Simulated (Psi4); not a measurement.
C4H9, doublet, at a GFN2-xTB geometry. Base run: PBE0/6-31G in Psi4.

Psi4 was given this input:
```
memory 2 GB

molecule {
0 2
  C    -0.06016925    1.44249996    0.27961936
  C    -0.08390750    0.11146501   -0.35429513
  C    -1.18381101   -0.77275130    0.22969544
  C     1.28739346   -0.58580803   -0.20273367
  H     0.49416447    2.24451476   -0.16810711
  H    -0.48370750    1.59487803    1.25276322
  H    -0.25519959    0.23168623   -1.43397146
  H    -1.19933792   -1.74176142   -0.26430121
  H    -2.15653417   -0.30392903    0.10039321
  H    -1.01611072   -0.93093500    1.29282477
  H     1.27651791   -1.54727795   -0.71109000
  H     2.07506134    0.02834071   -0.63182061
  H     1.50811211   -0.74795018    0.84959330
}

set basis 6-31g
set reference uks

energy('pbe0')
print_variables()
```

Each row names what was changed in the base input (with any setting that the change needs).

| change | ΔE vs base (mEh) | SCF cycles | grid points | basis functions |
|---|---|---|---|---|
| base | 0.000 | 9 | 276234 | 54 |
| scf_type = out_of_core | 0.015 | 9 | 276234 | 54 |
| scf_initial_accelerator = none | 0.000 | 9 | 276234 | 54 |
| scf_type = mem_df | 0.000 | 9 | 276234 | 54 |
| diis_max_vecs = 15 | 0.000 | 9 | 276234 | 54 |
| dft_spherical_points = 434 | 0.002 | 9 | 396784 | 54 |
| cholesky_tolerance = 1e-6 (with scf_type cd) | 0.015 | 9 | 276234 | 54 |
| puream = true | -0.056 | 9 | 276234 | 54 |
| scf_type = cd | 0.055 | 9 | 276234 | 54 |
| cholesky_tolerance = 1e-3 (with scf_type cd) | -5.566 | 9 | 276234 | 54 |
| e_convergence = 1e-4 | 0.000 | 9 | 276234 | 54 |
| puream = false | 0.000 | 9 | 276234 | 54 |
| df_basis_scf = cc-pvqz-jkfit | 0.010 | 9 | 276234 | 54 |

Open shells are given as the SCF converged; they aren't shown to be the lowest states, and a large step between rows can be another state.
